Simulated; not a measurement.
Input: A basis named .json is the Basis Set Exchange file of that set.

Input:
```yaml
crystal:
  periodic: [false, false, false]
  atoms:
    - {symbol: Ti, position_ang: [-0.00000000, -0.00000000, -0.42998028]}
    - {symbol: O, position_ang: [0.00000000, 0.00000000, 1.18244578]}
basis:
  gaussian:
    orbitals: def2-QZVPP.json
    fitting: {mean_field: def2-universal-jkfit, correlation: def2-QZVPP-RIFIT.json}
magnetization: {spin_polarized: true, initial_magnetization: 2}
correlation: {method: mp2, electrons: outside_noble_gas}
```

Problem. What final total energy does it print?

Solution. -923.69449 Eh (RI-MP2/def2-QZVPP). The basis has 150 functions.
